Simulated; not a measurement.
The numbers below are computed, except where a source is named.
All-electron atom: Pr25+ in [Ar] 3d10 4s2 4p4 (the NIST ground configuration). Code: a radial shooting solver on a logarithmic mesh with Libxc functionals. Model: Dirac Kohn-Sham, PW91, spin-unpolarised, spherical densities, point nucleus; open shells are shared between the two j in proportion to 2j + 1.

Unscreened Slater integrals over Kohn-Sham orbitals (hartree). Large and small components are both included.

F0(4p3/2,4p3/2): 1.5289
F2(4p3/2,4p3/2): 0.80145
F0(4p3/2,4p1/2): 1.5525
G2(4p3/2,4p1/2): 0.80763
F0(4p3/2,4s1/2): 1.5564
G1(4p3/2,4s1/2): 1.0549
F0(4p3/2,3d5/2): 1.9454
F2(4p3/2,3d5/2): 0.54233
G1(4p3/2,3d5/2): 0.17667
G3(4p3/2,3d5/2): 0.17711
F0(4p1/2,4p1/2): 1.5778
F0(4p1/2,4s1/2): 1.5818
G1(4p1/2,4s1/2): 1.0715
F0(4p1/2,3d5/2): 1.9969
G3(4p1/2,3d5/2): 0.18569
F0(4s1/2,4s1/2): 1.5865
F0(4s1/2,3d5/2): 1.9969
G2(4s1/2,3d5/2): 0.18372
F0(3d5/2,3d5/2): 3.7108
F2(3d5/2,3d5/2): 1.8829
F4(3d5/2,3d5/2): 1.2093

Cost: the calculation behind this took 0.09 s (wall time) on one thread (processor not recorded).
